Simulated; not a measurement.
`FB(F)[SeH]` + `C[SiH](N)S` → `NB(F)F` + `C[SiH](S)[SeH]`  (redistribution)

Gas-phase electronic energies from the program, PBE0-D4/def2-TZVP geometries. CCSD(T)/CBS is the MP2 limit (def2-TZVPP, def2-QZVPP) plus CCSD(T) − MP2 in def2-TZVPP, frozen cores. Functionals use def2-TZVPP. For Se outer-core shells are correlated without core-valence functions, which leaves a few kJ/mol of doubt a bond. Scalar relativity is left out up to krypton. One conformer a species, not always the lowest.

Question: Is it downhill or uphill in electronic energy at CCSD(T)/CBS, and by how much? (Estimate.)

Answer: Computed: Downhill: ΔE = -71.8 kJ/mol.

Question: What do these levels give: ωB97M-V, PBE0, HF/def2-TZVPP, CCSD(T)/def2-TZVPP, MP2/def2-QZVPP, HF/CBS(def2)? (Estimate.)

Answer: The calculation gave: ωB97M-V -71.6, PBE0 -75.0, HF/def2-TZVPP -76.2, CCSD(T)/def2-TZVPP -69.5, MP2/def2-QZVPP -72.2, HF/CBS(def2) -75.2 kJ/mol.

Largest T1 diagnostic among the species: 0.012.

From PBE to PBE0 (25 % exact exchange), in def2-TZVPP and without D4, ΔE moves by −3.6 kJ/mol. In def2-TZVPP, CCSD(T) changes the Hartree–Fock value by +6.6 kJ/mol (the triples alone add +0.9 kJ/mol) and MP2 changes it by +5.0 kJ/mol.

Wall-clock times of runs on species here (5 to 11 atoms): PBE0-D4/def2-TZVPP single point (4 runs), 1.4 to 4.2 s each on 2 to 4 threads; PBE0-D4/def2-TZVP vibrational analysis (2 runs), 52 to 53 s each on 2 threads. They ran on Arm Neoverse V1 or Arm Neoverse V2 (where recorded). Some hosts were shared with other jobs. The program was a development build.
